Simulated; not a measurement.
Question: The berkelium ion Bk16+, configuration [Hg] 5f1. All-electron calculation, Dirac Kohn-Sham, exchange-only PBE, spin-unpolarised, spherical densities, finite nucleus; open shells fill j = l - 1/2 first; Fermi nuclear charge, rms radius 5.82 fm (estimated from 0.836 A^(1/3) + 0.57 fm). Program: a radial shooting solver on a logarithmic mesh with Libxc functionals.

Spin-orbit splittings of the eigenvalues, e(l+1/2) - e(l-1/2), with zeta = 2 splitting/(2l+1) and mean radii in bohr:

shell  occ.  splitting (eV)  zeta (eV)  <r> j=l-1/2  <r> j=l+1/2
2p        6               ?          ?      0.04177      0.05270
3p        6            1167      778.2       0.1271       0.1466
3d       10           229.4      91.75       0.1260       0.1317
4p        6           313.4      208.9       0.2906       0.3283
4d       10           56.62      22.65       0.3227       0.3336
4f       14           15.48      4.422       0.3175       0.3228
5p        6           82.33      54.89       0.6122       0.6842
5d       10           13.20      5.280       0.7356       0.7570
5f        1           2.707     0.7733       0.8810       0.8913

Estimate the 2p splitting.

Answer: 4996 eV (zeta = 3331 eV).

Time and hardware: the run behind this took 0.18 s (wall time) on one thread (processor not recorded).
